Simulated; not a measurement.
Exchange energies: the exact (Fock) value of the Kohn-Sham orbitals and density-functional approximations, in hartree. Species: Cn [Rn] 5f14 6d10 7s2; He [He]; Hg+ [Xe] 4f14 5d10 6s1; Tc2+ [Kr] 4d5. Calculated with a radial shooting solver on a logarithmic mesh with Libxc functionals: non-relativistic Kohn-Sham, PBE, spin-polarised, spherical densities, point nucleus. Every spin shell is full or empty, so the densities are truly spherical. Functionals are evaluated on that one density, not self-consistently.

exact: Cn -595.266; He -1.01337; Hg+ -344.931; Tc2+ -124.048
LDA: Cn -575.72; He -0.87522; Hg+ -331.88; Tc2+ -117.60
PBE: Cn -593.17; He -1.0051; Hg+ -343.80; Tc2+ -123.49
revPBE: Cn -593.54; He -1.0201; Hg+ -344.10; Tc2+ -123.69
SOGGA: Cn -585.76; He -0.95702; Hg+ -338.77; Tc2+ -121.04
B86b: Cn -594.94; He -1.0150; Hg+ -344.99; Tc2+ -124.04
G96: Cn -597.95; He -1.0194; Hg+ -346.59; Tc2+ -124.44
EV93: Cn -591.60; He -1.0677; Hg+ -343.22; Tc2+ -123.80
APBE: Cn -596.17; He -1.0217; Hg+ -345.83; Tc2+ -124.46
SCAN: Cn -594.91; He -1.0202; Hg+ -345.16; Tc2+ -124.29
TASK: Cn -585.65; He -1.0202; Hg+ -338.70; Tc2+ -121.17
MVS: Cn -595.29; He -1.0209; Hg+ -345.24; Tc2+ -124.11

Run times: 4 timed runs behind this took 0.08 to 0.4 s of wall time each, on one thread (processor not recorded).
